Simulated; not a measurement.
An input meant for B(NH3)Cl3 (BNCl₃H₃) (charge 0, singlet).

```yaml
crystal:
  periodic: [false, false, false]
  atoms:
    - {symbol: B, position_ang: [-0.002154, 0.002562, -0.766274]}
    - {symbol: N, position_ang: [0.002396, -0.002857, 0.853249]}
    - {symbol: H, position_ang: [0.554935, 1.116461, 1.504274]}
    - {symbol: H, position_ang: [0.504935, 0.816461, 1.204274]}
    - {symbol: H, position_ang: [0.463155, -0.848610, 1.198864]}
    - {symbol: Cl, position_ang: [1.764392, -0.032169, -1.237054]}
    - {symbol: Cl, position_ang: [-0.855968, 1.553259, -1.224391]}
    - {symbol: Cl, position_ang: [-0.918820, -1.508743, -1.234426]}
basis:
  gaussian: {orbitals: STO-3G}
hamiltonian: {xc: {name: wPBEh}}
accuracy: high
```

```sh
$ dft run in.yaml --threads 4 --pin off --events-out ev --progress --plain --max-ram 3916MiB
```

It prints (some lines left out):

```
Functional definition: wPBEh
821 factors; integrals over basis functions are off by at most 1.4e-8 eV
84 factors; integrals over basis functions are off by at most 6.0e-10 eV
mean field evaluation 1: about -39321.1334 eV, gradient 2.6e1 eV
mean field evaluation 2: about -39294.3672 eV, gradient 6.2e1 eV
mean field evaluation 4: about -39324.1532 eV, gradient 7.9e0 eV
mean field evaluation 8: about -39324.4974 eV, gradient 1.4e-1 eV
mean field evaluation 16: about -39324.4975 eV, gradient 1.8e-6 eV
mean field -39324.49749789 eV, -1445.1486279458 hartree, gradient 1.9e-8 eV, S^2 0.000000; 0 other end points of the search recorded, 0 dependent functions left out
reference -39324.49749996 eV, -1445.1486280219 hartree; 33, 33 occupied and 7, 7 virtual orbitals, 821 factors
Total energy: -39324.49749996 eV, -1445.1486280219 hartree
```

(1) Something in this input is off. What?

Results:

(1) One atom was put on top of another. Self-consistency was reached. The result belongs to that input, not to the species as meant.

The run behind this (8 atoms in its input) needed 1.2 s (wall time) on 4 threads of Arm Neoverse V1. The host was shared with other jobs. The program was a development build.
